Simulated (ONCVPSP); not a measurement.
## Building the ONCV potential for radium (PBE, scalar-relativistic).

- Element: radium
- Generator: ONCVPSP 4.0.1
- Type: optimised norm-conserving Vanderbilt (ONCV)
- Functional: PBE
- Relativity: scalar-relativistic
- Frozen core: [Xe] 4f14 5d10
- Valence charge: 10
- Reference configuration: 6s2 6p6 7s2
- Partial waves: 6s+7s: rc 3.05 bohr, ncon 4, nbas 8, qcut 4.1 1/bohr, 2 projectors; 6p: rc 3.50 bohr, ncon 4, nbas 7, qcut 4.5 1/bohr, 2 projectors, debl 3.5 Ha; d scattering state at 0.17 Ha: rc 3.65 bohr, ncon 3, nbas 7, qcut 3 1/bohr, 1 projector; f scattering state at 0.14 Ha: rc 3.50 bohr, ncon 3, nbas 7, qcut 3.3 1/bohr, 1 projector
- Local potential: polynomial inside 2.95 bohr (lpopt 5, dvloc0 -1 Ha)
- Core correction: polynomial model core, fcfact 0.2

In the d channel the program set the typed energies aside and used 0.050 Ha.

All-electron outer shells of the reference configuration (PBE, scalar-relativistic, ld1.x):

```
shell  level (eV)  outermost node (bohr)  outermost maximum (bohr)
   6s      -34.97                   0.86                      1.53
   6p      -16.58                   0.98                      1.84
   7s       -3.28                   2.00                      4.10
```

Results:

| Quantity | Value |
| --- | --- |
| Cutoffs needed | 4.9 Ha and 6.5 Ha (the cutoffs (Ha) at which the residual kinetic energy of the hardest occupied pseudo-wave falls to 1 and 0.1 mHa per electron) |
| Ghost test | no bound ghost flagged; no localised positive-energy state flagged |
| Largest excitation error | -233 meV (all-electron minus pseudo) for 6s1 6p6 7s2, out of 4 test configurations |
| rms error of d²Exc/dni dnj | 5.37 mHa without and 1.24 mHa with the model core |

Generation and tests took about 5.1 s on one core of a shared server CPU.
